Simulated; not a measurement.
**A rate constant, worked out**

An elementary step of BH3OF2, singlet (BHF₂ ([F][BH][F]) + H₂O → BHOF₂ ([OH][B]([F])[F]) + H₂; B–H, H–O broken or loosened, B–O, H–H formed or tightened). The start structure is the complex of the reactants, bound by 0.28 eV, and the electronic barrier above it is 1.314 eV by CCSD(T) at an estimated basis limit (MP2 extrapolated from triple and quadruple zeta, plus CCSD(T) − MP2 in triple zeta). Basis: def2-TZVPP and def2-QZVPP; cores frozen in the correlated methods. Extrapolation: Hartree–Fock as exp(−7.88 √X), correlation as X^−2.97. Harmonic wavenumbers at PBE0-D4/def2-TZVP, in cm⁻¹:

Start: 98, 241, 272, 448, 503, 665, 703, 1019, 1065, 1095, 1305, 1623, 2624, 3779, 3880.

Saddle: 1426i, 347, 418, 454, 592, 851, 922, 994, 1072, 1250, 1347, 1427, 1959, 2119, 3831.

(1) Work out the transition-state-theory rate constant at 500 K from these numbers alone (harmonic vibrations; rotation, path degeneracy and anharmonicity left out), and the Wigner tunnelling factor. Use 1 cm⁻¹ = 1.2398 × 10⁻⁴ eV and k_B = 8.617 × 10⁻⁵ eV/K.

T1 diagnostic: at most 0.013.

Results:

(1) Zero-point energies, half the sums: start 19320/2 cm⁻¹ = 1.1977 eV; saddle, real modes only, 17583/2 cm⁻¹ = 1.0900 eV.
Barrier with zero-point energy: 1.314 + 1.0900 − 1.1977 = 1.2063 eV.
k_BT = 0.04309 eV, so the barrier is 28.00 k_BT.
Vibrational partition functions from the zero-point level, ln q = −Σ ln(1 − exp(−hν/k_BT)): start 3.779, saddle 1.674.
k = (k_BT/h) exp(ln q‡ − ln q) exp(−E0/k_BT), with log₁₀(k_BT/h in s⁻¹) = 13.02: log₁₀ k = 13.02 + (-2.105 − 28.00)/2.3026 = -0.05, so k ≈ 9 × 10^(-1) s⁻¹.
Wigner factor: 1 + (hν‡/k_BT)²/24 = 1 + (4.10)²/24 = 1.70, too large for this simple formula to be trusted. A change of 1 kcal/mol (0.043 eV) in the barrier would change k by a factor of 2.7 at this temperature.

The step is the kind of ligand exchange by which a precursor binds to a hydroxyl group, or is hydrolysed, in atomic layer deposition of oxides.

Labels in which every atom is bracketed show which atoms are joined, not bond orders.

For scale, one of the runs: CCSD(T)/def2-TZVPP, 166 basis functions, launched by `dft run in.yaml --threads 2 --pin off --events-out ev --progress --plain --max-ram 4352MiB`. Time: 19 s of wall clock on 2 CPU threads of an Intel Xeon 6975P-C; the host was shared. Peak host memory: 1.6 GiB.
